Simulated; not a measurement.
Results of a calculation; reference values are marked as such.
All-electron atom: the neon ion Ne3+ in [He] 2s2 2p3 (the NIST ground configuration).

Code: a radial shooting solver on a logarithmic mesh with Libxc functionals. Model: scalar-relativistic Kohn-Sham, LDA (Slater exchange, Perdew-Wang correlation), spin-polarised, spherical densities, finite nucleus; open shells are filled with parallel spins first; Fermi nuclear charge, rms radius 3.0055 fm.

Energy parts (eV):
total: -3366.030
kinetic: 3363.912
electron-nucleus: -7642.219
Hartree: 1182.050
exchange-correlation: -269.773

Orbitals (lengths in bohr, moments of r in powers of bohr):
orbital  occ.  eigenvalue (eV)    <r^2>
1s up       1        -910.1505  0.03399
1s down     1        -906.0587  0.03370
2s up       1        -105.6901   0.7444
2s down     1         -97.6841   0.7870
2p up       3         -83.7277   0.6874
2p down     0         -75.0390   0.7555

The highest occupied level is 2p up at -83.728 eV. Summed over all electrons, <r^2> = 3.661 bohr^2, which gives a Langevin (diamagnetic) susceptibility term of -2.9 x 10^-6 cm^3/mol. For comparison, the ionisation energy in NIST's Atomic Spectra Database is 97.190 eV (semi-empirical). In exact Kohn-Sham theory the highest level is minus the ionisation energy, but local and semilocal functionals leave it too shallow, through self-interaction and a potential that decays too fast; potentials with the right tail come closer. Spin moment in Bohr magnetons: 3. The spin density at the nucleus is -0.300 e/bohr^3 (1s -1.761, 2s 1.461).

The run behind this needed 0.09 s of wall time on one thread (processor not recorded).
